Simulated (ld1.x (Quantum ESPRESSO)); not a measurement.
Debugging a pseudopotential input (Pb (Z = 82), ld1.x (Quantum ESPRESSO) 7.5)

Command:

```bash
ld1.x < Pb.in > Pb.out
```

Input:

```
&input
   title='Pb', zed=82., rel=1, dft='PBESOL', iswitch=3,
   config='[Xe] 4f14 5d10 6s2 6p1',
   nld=4, rlderiv=2.05, eminld=-12.0, emaxld=5.0, deld=0.04
 /
 &inputp
   pseudotype=1, tm=.true., lloc=2,
   nlcc=.true.,
   file_pseudopw='Pb.pp', file_wfcaegen='ae.wfc', file_wfcncgen='nc.wfc'
 /
4
6S  1  0   2.00   0.30  1.70  1.70  0.0
6P  2  1   1.00   0.00  1.90  1.90  0.0
4F  4  3  14.00   0.00  0.70  0.70  0.0
5D  3  2  10.00   0.00  1.80  1.80  0.0
 &test
   configts(1)='4f14 5d10 6s2 6p1'
 /
```

This is an input that runs to its end, with one change: an energy typed for the occupied state 6S. The unchanged file is no sound one. A Bessel basis up to 400 Ry misses an occupied level by 1.01 Ry, so cutoffs and ghosts were not judged.

Task: How does the run end?

Result: The program refuses the input: "ld1_readin: unbound states must be empty".

```
Program LD1 v.7.5

 %%%%%%%%%%%%%%%%%%%%%%%%%%%%%%%%%%%%%%%%%%%%%%%%%%%%%%%%%%%%%%%%%%%%%%%%%%%%%%
     Error in routine ld1_readin (1):
     unbound states must be empty
 %%%%%%%%%%%%%%%%%%%%%%%%%%%%%%%%%%%%%%%%%%%%%%%%%%%%%%%%%%%%%%%%%%%%%%%%%%%%%%

     stopping ...
```
